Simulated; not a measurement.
`O=C=[N][Sn]([F])([F])[F]`, 7 atoms. Charge 0, multiplicity 1. Correlated methods include outer-core shells of Sn, which these sets cover unevenly. Sn takes the def2 core potential. All runs use 4 threads of an Arm Neoverse V2 on a shared host. Correlated methods freeze the cores.

(1) Give the basis size and wall time and peak host memory of each of these runs. RKS ωB97M-V/def2-QZVPP energy; RKS PBE0-D4/def2-SVP energy; RKS LC-ωPBE/def2-TZVPP energy; RKS PBE0-D4/def2-TZVP relaxation (7 steps); RKS B97M-V/def2-TZVPP energy; RKS SPW92 (LDA)/def2-TZVPP energy; RHF-MP2/def2-QZVPP energy; RKS ωB97M-V/def2-SVP energy; RKS PBE0-D4/def2-TZVP frequencies; RKS PBE0-D4/def2-QZVPP energy; RKS PBE0-D4/def2-TZVPP energy; direct RPA on PBE orbitals/def2-TZVPP energy. (Best estimate.)

## Answers

(1) The program gave: Other jobs shared the machine, so times are rough.

| level | job | functions | wall time | peak host memory (GiB) |
| --- | --- | --- | --- | --- |
| RKS PBE0-D4/def2-SVP | energy | 110 | 1.1 s | 0.24 |
| RKS SPW92 (LDA)/def2-TZVPP | energy | 236 | 1.1 s | 0.28 |
| RKS LC-ωPBE/def2-TZVPP | energy | 236 | 2.5 s | 0.4 |
| RKS PBE0-D4/def2-TZVPP | energy | 236 | 2.8 s | 0.62 |
| RKS ωB97M-V/def2-SVP | energy | 110 | 4.8 s | 0.36 |
| direct RPA on PBE orbitals/def2-TZVPP | energy | 236 | 6 s | 0.64 |
| RKS B97M-V/def2-TZVPP | energy | 236 | 7.5 s | 0.38 |
| RKS PBE0-D4/def2-QZVPP | energy | 424 | 7.5 s | 1.4 |
| RHF-MP2/def2-QZVPP | energy | 424 | 17 s | 2.1 |
| RKS ωB97M-V/def2-QZVPP | energy | 424 | 17 s | 1.7 |
| RKS PBE0-D4/def2-TZVP | relaxation (7 steps) | 236 | 32 s | 0.68 |
| RKS PBE0-D4/def2-TZVP | frequencies | 236 | 2.2 min | 0.68 |

LC-ωPBE has ω = 0.4 bohr⁻¹.
